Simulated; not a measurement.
Input (BHLYP/def2-TZVPD):

Input:
```yaml
crystal:
  periodic: [false, false, false]
  atoms:
    - {symbol: C, position_ang: [-2.37805958, 0.12344049, -0.29596244]}
    - {symbol: C, position_ang: [-1.01015187, 0.24465946, 0.38502061]}
    - {symbol: C, position_ang: [0.09658575, -0.26031063, -0.51771405]}
    - {symbol: S, position_ang: [1.72286772, -0.09110790, 0.20799352]}
    - {symbol: H, position_ang: [-2.58521674, -0.92109662, -0.55362749]}
    - {symbol: H, position_ang: [-3.19693647, 0.47468765, 0.34711559]}
    - {symbol: H, position_ang: [-2.38524333, 0.69140350, -1.23076968]}
    - {symbol: H, position_ang: [-0.83133231, 1.30130677, 0.62339138]}
    - {symbol: H, position_ang: [-1.10217967, -0.25536776, 1.38132669]}
    - {symbol: H, position_ang: [-0.03804079, -1.32593439, -0.74086579]}
    - {symbol: H, position_ang: [2.32282013, 0.84599116, -0.58253182]}
basis:
  gaussian:
    orbitals: def2-TZVPD
hamiltonian:
  xc: {name: BHLYP}
total_charge: -1
output: {forces: true}
```

End of the output:

```
the calculation of the forces begins
reference -14058.74123328 eV, -516.6492109660 hartree; 21, 21 occupied and 199, 199 virtual orbitals, 1389 factors
Total energy: -14058.74123328 eV, -516.6492109660 hartree
Atom 0 at    -2.378060     0.123440    -0.295962 Å, force     0.000097    -0.022816    -0.028215 eV/Å
Atom 1 at    -1.010152     0.244659     0.385021 Å, force    -0.114689     0.103674     0.104790 eV/Å
Atom 2 at     0.096586    -0.260311    -0.517714 Å, force    -0.011560    -0.197741     0.111022 eV/Å
Atom 3 at     1.722868    -0.091108     0.207994 Å, force     0.036783     0.286692    -0.330373 eV/Å
Atom 4 at    -2.585217    -0.921097    -0.553627 Å, force     0.047811     0.245062     0.063954 eV/Å
Atom 5 at    -3.196936     0.474688     0.347116 Å, force     0.213182    -0.073701    -0.158159 eV/Å
Atom 6 at    -2.385243     0.691403    -1.230770 Å, force    -0.013853    -0.125878     0.242365 eV/Å
Atom 7 at    -0.831332     1.301307     0.623391 Å, force    -0.061866    -0.258373    -0.068269 eV/Å
Atom 8 at    -1.102180    -0.255368     1.381327 Å, force     0.074709     0.098021    -0.298613 eV/Å
Atom 9 at    -0.038041    -1.325934    -0.740866 Å, force     0.051173     0.271814     0.084967 eV/Å
Atom 10 at     2.322820     0.845991    -0.582532 Å, force    -0.221787    -0.326754     0.276531 eV/Å
Dipole moment:    -0.461125     0.088387     0.217791 e Å
```
